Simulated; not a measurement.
Values are calculated unless marked as measured or tabulated.
Problem. Ionisation of the curium ion Cm2+, [Rn] 5f8, to [Rn] 5f7 as the strength of local exchange is varied. Code: a radial shooting solver on a logarithmic mesh with Libxc functionals. Model: scalar-relativistic Kohn-Sham, Slater X-alpha exchange (alpha = 2/3 is LDA exchange), no correlation, spin-unpolarised, spherical densities, finite nucleus; Fermi nuclear charge, rms radius 5.8153 fm.

alpha  E(Cm2+) (hartree)  exchange (hartree)  IE (eV)  -e of the level emptied (eV)  <r> of it (bohr)
0.625        -31142.7634           -453.5391   21.428                   14.797 (5f)             1.294
0.667        -31173.5245           -484.5181   22.331                   15.590 (5f)             1.279
0.739        -31226.3318           -537.7701   23.929                   17.008 (5f)             1.255
0.974        -31399.3383           -712.8513   29.566                   22.112 (5f)             1.188
x            -31249.0970           -560.7544   24.637                   17.640 (5f)             1.245

Which alpha was used in the last row?

Solution. alpha = 0.77. NIST Atomic Spectra Database: 20.1 +/- 0.4 eV (semi-empirical). The central value is not met in this range of alpha. Spin polarisation and multiplet splitting are left out, so open shells lie too high by an amount that depends on their filling. Spin-orbit splitting is averaged out at the scalar-relativistic level.

Beside tabulated values, note that spin-unpolarised runs miss the spin-polarisation part of the exchange energy of open shells, and scalar-relativistic runs lack spin-orbit coupling.

Cost: 10 timed runs behind this took 0.32 to 0.37 s of wall time each (median 0.34 s), on one thread (processor not recorded).
